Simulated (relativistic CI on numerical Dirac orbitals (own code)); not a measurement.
## Calculated levels, No XXXII

Computed by Dirac-Coulomb-Breit CI, orbitals from a KLI potential per configuration, model QED, unscaled Slater integrals (own radial code, finite nucleus).

Configurations in the expansion (outside the closed core [Kr] 4d10 4f14): 5s²5p⁶5d³, 5s²5p⁶5d²5f, 5s²5p⁵5d⁴, 5s²5p⁶5d²5g, 5s²5p⁶5d²6s, 5s5p⁶5d⁴, 5s²5p⁶5d²6p, 5s²5p⁶5d5f6s, 5s5p⁶5d³5f, 5s²5p⁶5d6s6p, 5s²5p⁶5d5f², 5s²5p⁶5f³, 5s²5p⁶5f²5g, 5s²5p⁶5f²6s, 5s²5p⁶5f²6p, 5s²5p⁶5d5g², 5s²5p⁶5f5g², 5s²5p⁶5g³, 5s²5p⁶5g²6s, 5s²5p⁶5g²6p, 5s²5p⁶5d6s², 5s²5p⁶5f6s², 5s²5p⁶5g6s², 5s²5p⁶6s²6p, 5p⁶5d⁵, 5p⁵5d⁶, 5s²5p⁶5d5f6p, 5s²5p⁶5f5g6p, 5s²5p⁶5f6s6p, 5s²5p⁶5f6p². Double excitations out of closed p, d and f shells are left out; levels of such configurations are missing from the list, as are those of other unlisted configurations, and high levels can miss mixing partners. These lack a partner that the ground configuration has and come out too high: 5s5p⁶5d³5f.

The lowest level is 5s²5p⁶5d³ ⁴F3/2, with 43 % of that term; Hund's rules for 5s²5p⁶5d³ give ⁴F with J = 3/2, in agreement.

```tsv
No.	Configuration	Term	J	E (eV)	%	Landé g	Lifetime (s)	jj configuration (%)
1	5s²5p⁶5d³	⁴F	3/2	0.000	43	0.735		5d3/2^3 (99)
2	5s²5p⁶5d³	⁴F	5/2	19.562	81	1.061	1.11e-05	5d3/2^2 5d5/2 (99)
3	5s²5p⁶5d³	⁴P	3/2	21.064	38	1.174	1.41e-05	5d3/2^2 5d5/2 (99)
4	5s²5p⁶5d³	⁴P	1/2	22.563	57	1.812	3.70e-05	5d3/2^2 5d5/2 (100)
5	5s²5p⁶5d³	²G	7/2	22.663	49	1.043	2.71e-03	5d3/2^2 5d5/2 (98)
6	5s²5p⁶5d³	²H	9/2	22.837	47	1.039	5.52e+01	5d3/2^2 5d5/2 (99)
7	5s²5p⁶5d³	²D	5/2	28.996	45	1.239	1.15e-04	5d3/2^2 5d5/2 (97)
8	5s²5p⁶5d³	⁴F	7/2	41.655	68	1.129	6.20e-06	5d3/2 5d5/2^2 (99)
9	5s²5p⁶5d³	⁴F	9/2	43.216	50	1.137	1.06e-05	5d3/2 5d5/2^2 (98)
10	5s²5p⁶5d³	⁴P	3/2	44.026	40	1.112	5.41e-06	5d3/2 5d5/2^2 (99)
11	5s²5p⁶5d³	²P	1/2	44.856	57	1.519	8.16e-06	5d3/2 5d5/2^2 (100)
12	5s²5p⁶5d³	⁴P	5/2	45.223	43	1.309	9.91e-06	5d3/2 5d5/2^2 (97)
13	5s²5p⁶5d³	²H	11/2	46.104	100	1.088	2.64e-05	5d3/2 5d5/2^2 (100)
14	5s²5p⁶5d³	²D	5/2	47.831	44	1.092	1.67e-05	5d3/2 5d5/2^2 (98)
15	5s²5p⁶5d³	²F	7/2	48.118	77	1.089	2.07e-05	5d3/2 5d5/2^2 (99)
16	5s²5p⁶5d³	²D	3/2	53.239	80	0.881	1.09e-05	5d3/2 5d5/2^2 (97)
17	5s²5p⁶5d³	²G	9/2	65.116	49	1.169	5.30e-06	5d5/2^3 (99)
18	5s²5p⁶5d³	²P	3/2	68.418	42	1.148	5.06e-06	5d5/2^3 (97)
19	5s²5p⁶5d³	²D	5/2	71.234	59	1.172	4.26e-06	5d5/2^3 (97)
20	5s²5p⁵5d⁴	⁴P°	3/2	131.657	21	1.454	1.36e-10	5p3/2^3 5d3/2^4 (95)
21	5s²5p⁵5d⁴	⁶D°	5/2	148.477	28	1.502	1.28e-10	5p3/2^3 5d3/2^3 5d5/2 (94)
22	5s²5p⁵5d⁴	⁴P°	1/2	151.388	28	1.781	6.23e-11	5p3/2^3 5d3/2^3 5d5/2 (96)
23	5s²5p⁵5d⁴	⁴D°	7/2	151.498	23	1.297	1.27e-10	5p3/2^3 5d3/2^3 5d5/2 (92)
24	5s²5p⁵5d⁴	⁴F°	9/2	151.861	29	1.223	1.62e-10	5p3/2^3 5d3/2^3 5d5/2 (94)
25	5s²5p⁵5d⁴	²D°	3/2	152.057	26	1.286	1.39e-10	5p3/2^3 5d3/2^3 5d5/2 (96)
26	5s²5p⁵5d⁴	⁴G°	11/2	153.992	33	1.164	2.95e-10	5p3/2^3 5d3/2^3 5d5/2 (96)
27	5s²5p⁵5d⁴	²G°	7/2	154.217	23	1.077	1.13e-10	5p3/2^3 5d3/2^3 5d5/2 (94)
28	5s²5p⁵5d⁴	⁴F°	5/2	155.879	25	1.050	1.07e-10	5p3/2^3 5d3/2^3 5d5/2 (95)
29	5s²5p⁵5d⁴	⁴D°	3/2	156.642	23	1.431	1.15e-10	5p3/2^3 5d3/2^3 5d5/2 (90)
30	5s²5p⁵5d⁴	⁴D°	5/2	158.007	25	1.258	8.32e-11	5p3/2^3 5d3/2^3 5d5/2 (92)
```

Energies count from the lowest computed level; ° marks odd parity; lifetimes are radiative, by E1, M1, E2, M2, E3 decay to levels of this space only. Filled j subshells are mostly left out of the jj labels.

The mean weight of the leading LS term, summed over parents, in these 30 levels is 45 %, and that of the leading jj configuration (from the same eigenvectors) 97 %, so jj coupling describes them better and the LS labels are nominal.

At this charge energies of transitions that change n are usually good to better than 1 %, and those within a shell (Δn = 0) to a few per cent. Terms inside the open d or f shell come out 10 to 20 % too wide with unscaled integrals.

LS names give the leading component of a level, which can be under half, so a name can repeat, a term be missing and a line seem to break the LS rules.

Time and hardware: the calculation behind this took 2.7 s of wall time on one thread of Arm Neoverse V2. The host was shared, so the time is rough.
